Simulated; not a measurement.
```yaml
crystal:
  periodic: [false, false, false]
  atoms:
    - {symbol: C, position_ang: [-1.916723, 0.768187, 0.842703]}
    - {symbol: Al, position_ang: [0.021750, 0.464959, -0.270138]}
    - {symbol: C, position_ang: [1.639814, 1.220031, 0.227044]}
    - {symbol: Cl, position_ang: [-0.146595, 1.575156, -2.186366]}
    - {symbol: As, position_ang: [0.080968, -1.948793, -0.936932]}
    - {symbol: H, position_ang: [-1.660179, -0.046096, 1.760513]}
    - {symbol: H, position_ang: [-1.756322, 1.533959, 0.971282]}
    - {symbol: H, position_ang: [-2.902274, -0.072108, 0.238706]}
    - {symbol: H, position_ang: [2.406451, 1.120144, 0.041208]}
    - {symbol: H, position_ang: [1.752742, 0.432149, 1.474429]}
    - {symbol: H, position_ang: [1.535201, 2.448589, 1.146534]}
    - {symbol: H, position_ang: [-0.821438, -2.879289, -0.408439]}
    - {symbol: H, position_ang: [1.725503, -2.435970, -0.610895]}
    - {symbol: H, position_ang: [0.389914, -2.158519, -2.458454]}
basis:
  gaussian: {orbitals: aug-cc-pVDZ, final_grid: {core_spheres: 1, valence_spheres: 1, degree: 3}}
hamiltonian: {xc: {name: PBE}}
output: {forces: true}
```

```sh
$ dft run in.yaml --threads 4 --pin off --events-out ev --progress --plain --max-ram 11315MiB
```

It prints (some lines left out):

```
Functional definition: PBE
  name "PBE"
  cite "Perdew, Burke & Ernzerhof, Phys. Rev. Lett. 77, 3865 (1996) doi:10.1103/PhysRevLett.77.3865"
  parent pbe
  parameter kappa = 0.804
  parameter beta = 0.06672455060314922
  exchange = pbe_x(kappa = kappa, mu = beta*pi^2/3)
  correlation = pbe_c(beta = beta)
2145 factors; their error is unknown
mean field evaluation 1: about -82117.7229 eV, gradient 1.1e2 eV
mean field evaluation 2: about -81947.9221 eV, gradient 1.9e2 eV
mean field evaluation 4: about -82147.9629 eV, gradient 2.4e1 eV
mean field evaluation 8: about -82149.7860 eV, gradient 5.1e-1 eV
mean field evaluation 32: about -82188.6641 eV, gradient 4.0e-5 eV
a density is far from that of the atoms, so the factors are made again for it
2405 factors; integrals over basis functions are off by at most 6.6e-4 eV
mean field -82188.66255698 eV, -3020.3776394927 hartree, gradient 2.1e-5 eV, S^2 0.000000; 0 other end points of the search recorded, 0 dependent functions left out
the calculation of the forces begins
reference -82188.66256645 eV, -3020.3776398406 hartree; 42, 42 occupied and 175, 175 virtual orbitals, 2405 factors
Total energy: -82188.66256645 eV, -3020.3776398406 hartree
Atom 0 at    -1.916723     0.768187     0.842703 Å, force   -41.595144   -20.111986    25.918087 eV/Å
Atom 1 at     0.021750     0.464959    -0.270138 Å, force   -21.095627    38.325256   -46.718231 eV/Å
Atom 2 at     1.639814     1.220031     0.227044 Å, force    45.234335    -6.379425    17.266353 eV/Å
Atom 3 at    -0.146595     1.575156    -2.186366 Å, force   -13.339897    -3.625876   -14.764397 eV/Å
Atom 4 at     0.080968    -1.948793    -0.936932 Å, force     9.856502   -22.197922    -7.622656 eV/Å
Atom 5 at    -1.660179    -0.046096     1.760513 Å, force    -6.875817   -15.147532    -0.128357 eV/Å
Atom 6 at    -1.756322     1.533959     0.971282 Å, force    11.686917    30.544995    11.012224 eV/Å
Atom 7 at    -2.902274    -0.072108     0.238706 Å, force     8.284922     1.842875    -4.023471 eV/Å
Atom 8 at     2.406451     1.120144     0.041208 Å, force     2.452830   -16.921155     1.447485 eV/Å
Atom 9 at     1.752742     0.432149     1.474429 Å, force     1.942545     4.555526     7.794247 eV/Å
Atom 10 at     1.535201     2.448589     1.146534 Å, force    -2.070544     0.293698    -2.687068 eV/Å
Atom 11 at    -0.821438    -2.879289    -0.408439 Å, force     1.364480    -1.674595     1.250587 eV/Å
Atom 12 at     1.725503    -2.435970    -0.610895 Å, force     0.779326     6.936750     3.919518 eV/Å
Atom 13 at     0.389914    -2.158519    -2.458454 Å, force     3.375172     3.559391     7.335679 eV/Å
Dipole moment:    -0.078098    -1.118939     0.972292 e Å
```

In this input the integration grid is far too coarse. The run converged. The result belongs to that input, not to the molecule as meant.
